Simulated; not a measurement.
**One reagent, a row of partners**

Four-centre ligand exchange: SiH₄O ([OH][SiH3]) meets different compounds of B. Each row is one chosen step, not always the lowest open to these reactants.

Gas-phase electronic energies, without zero-point energy, by CCSD(T) at an estimated basis limit (MP2 extrapolated from triple and quadruple zeta, plus CCSD(T) − MP2 in triple zeta); the program, def2-TZVPP and QZVPP, frozen cores, on PBE0-D4/def2-TZVP structures. Extrapolation: Hartree–Fock as exp(−7.88 √X), correlation as X^−2.97. All energies, in kJ/mol, count from the separated reactants, without counterpoise correction; the start and end structures are the complexes reached by relaxing down from the saddle, and deeper ones may exist. Brackets give SMILES, or, where every atom is bracketed, only which atoms are joined. Steps whose reference was doubtful or whose search ended elsewhere are left out.

| reactants | products | broken | formed | start structure | saddle | end structure | saddle by PBE-D4/TZ |
| --- | --- | --- | --- | --- | --- | --- | --- |
| SiH₄O ([OH][SiH3]) + CH₅B ([BH2][CH3]) | BSiH₅O ([BH2][O][SiH3]) + CH₄ | B–C, H–O | B–O, C–H | -43.5 | 67.9 | -147.1 | 31.8 |
| BCl₃ ([Cl][B]([Cl])[Cl]) + SiH₄O ([OH][SiH3]) | BSiH₃Cl₂O ([SiH3][O][B]([Cl])[Cl]) + HCl | B–Cl, H–O | B–O, Cl–H | -37.3 | 44.9 | -73.9 | 23.8 |
| SiH₄O ([OH][SiH3]) + BNH₄ ([BH2][NH2]) | BSiH₅O ([BH2][O][SiH3]) + NH₃, still joined by a dative B–N bond | B–N, H–O | B–O, H–N | -14.2 | ? | -68.0 | 29.7 |
| SiH₄O ([OH][SiH3]) + BH₂Cl ([BH2][Cl]) | BSiH₅O ([BH2][O][SiH3]) + HCl | B–Cl, H–O | B–O, Cl–H | -51.8 | 29.7 | -60.3 | 3.1 |
| BF₃ ([F][B]([F])[F]) + SiH₄O ([OH][SiH3]) | BSiH₃OF₂ ([F][B]([F])[O][SiH3]) + HF | B–F, H–O | B–O, F–H | -36.6 | 71.7 | -17.2 | 50.7 |
| SiH₄O ([OH][SiH3]) + BH₃O ([BH2][OH]) | BSiH₅O ([BH2][O][SiH3]) + H₂O, still joined by a dative B–O bond | B–O, H–O | B–O, H–O | -12.6 | 50.0 | -14.6 | 26.6 |

Question: Fit a straight line of the saddle against the PBE-D4 saddle to the 5 complete rows, and use it to predict the missing value.

Answer: Means: x̄ = 27.2, ȳ = 52.8. Σ(x − x̄)(y − ȳ) = 1099 and Σ(x − x̄)² = 1166, so the slope is 0.942 (correlation 0.93). For x = 29.7: y = 52.8 + 0.942 × (29.7 − (27.2)) = 55.2 kJ/mol. The calculation gives 52.4 kJ/mol, so the line misses by 2.8 kJ/mol.

Above its own start structure that saddle lies 66.6 kJ/mol.

Question: How do the PBE-D4 saddles lie against the coupled-cluster estimate?

Answer: All lower, by 21.0 to 36.1 kJ/mol.

No T1 diagnostic of these runs exceeds 0.014.

For scale, one of the runs: CCSD(T)/def2-TZVPP, 286 basis functions, launched by `dft run in.yaml --threads 8 --pin off --events-out ev --progress --plain --max-ram 19148MiB`. The run took 2.8 min on 8 CPU threads of an Arm Neoverse V2 (shared host), with 7.9 GiB of host memory at its peak.
